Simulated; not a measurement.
`CCB(N)O` + `C=NC#CC` → `C=NB(N)O` + `CC#CCC`  (formal exchange of groups at a B–C bond)

Gas-phase electronic energies from the program, PBE0-D4/def2-TZVP geometries. CBS: MP2 limit from def2 TZ/QZ plus the TZ coupled-cluster correction, frozen cores. Functionals use def2-TZVPP. One conformer a species, not always the lowest.

`CCB(N)O`:

Cartesian coordinates in Å:
```
C -1.228 -0.922 -0.975
C -0.415 0.341 -0.705
B 0.670 0.179 0.430
N 0.872 1.184 1.398
O 1.418 -0.976 0.423
H -1.922 -0.789 -1.809
H -0.574 -1.763 -1.212
H -1.818 -1.209 -0.100
H -1.084 1.180 -0.483
H 0.117 0.626 -1.623
H 1.570 1.154 2.121
H 0.323 2.024 1.409
H 2.071 -1.030 1.124
```

`C=NC#CC`:

```xyz
10

C    -2.145   -0.157    1.497
N    -1.032    0.453    1.472
C    -0.153    0.259    0.490
C     0.716    0.164   -0.342
C     1.757    0.047   -1.343
H    -2.455   -0.872    0.730
H    -2.823    0.041    2.324
H     1.482   -0.650   -2.138
H     1.964    1.019   -1.800
H     2.689   -0.304   -0.891
```

`C=NB(N)O`:

Z-matrix (Å, degrees):
```
C
N 1 1.252
H 1 1.101 2 124.1
H 1 1.096 2 120.5 3 179.9
B 2 1.447 1 127.6 3 -0.6
O 5 1.373 2 117.0 1 -85.4
N 5 1.412 2 119.3 1 97.2
H 6 0.958 5 113.9 2 -173.6
H 7 1.004 5 121.4 2 1.3
H 7 1.004 5 124.3 2 173.2
```

`CC#CCC`:

```xyz
13

C     2.687   -0.481   -0.224
C     1.242   -0.460   -0.094
C     0.045   -0.449    0.014
C    -1.404   -0.405    0.144
C    -1.959    1.017    0.137
H     3.158   -0.877    0.679
H     3.081    0.525   -0.393
H     2.998   -1.106   -1.065
H    -1.854   -0.982   -0.671
H    -1.696   -0.911    1.070
H    -1.545    1.598    0.962
H    -1.705    1.527   -0.794
H    -3.047    1.004    0.236
```

```csv
level,ΔE (kcal/mol)
r2SCAN-D4,-16.0
ωB97M-V,-19.4
MP2/def2-SVP,-19.3
MP2/def2-QZVPP,-19.9
```

Task: What does CCSD(T)/CBS give? (An estimate is asked.)

Result: the program gave: -19.6 kcal/mol. The listed levels differ from it by 3.6, 0.2, 0.3, -0.3 kcal/mol.

Largest T1 diagnostic among the species: 0.013.

In def2-TZVPP, CCSD(T) changes the Hartree–Fock value by +3.9 kcal/mol (the triples alone add +1.0 kcal/mol) and MP2 changes it by +3.5 kcal/mol. Leaving LDA and LC-ωPBE aside and taking each functional with its dispersion term where it has one, the values, not all of them listed here, spread over 5.3 kcal/mol, from BHLYP-D4 to PBE-D4. LDA lies +0.9 kcal/mol from PBE without D4.

CCSD(T)/CBS has its own doubt, a few kJ/mol and more with outer-core shells, so smaller differences from it don't rank the levels.

Wall-clock times of runs on species here (10 to 13 atoms): PBE-D4/def2-TZVPP single point (4 runs), 1.4 to 8.5 s each; LC-wPBE/def2-TZVPP single point (3 runs), 2.1 to 7 s each; r2SCAN-D4/def2-TZVPP single point (4 runs), 2.3 to 13 s each; wB97M-V/def2-TZVPP single point (4 runs), 5.5 to 21 s each; PBE0-D4/def2-TZVP relaxation (4 runs), 17 to 80 s each; PBE0-D4/def2-TZVP vibrational analysis (4 runs), 97 s to 6.1 min each. They ran on 2 to 4 threads of various AMD EPYC and Intel Xeon processors (where recorded). Some hosts were shared, so the times are rough. The program was a development build.
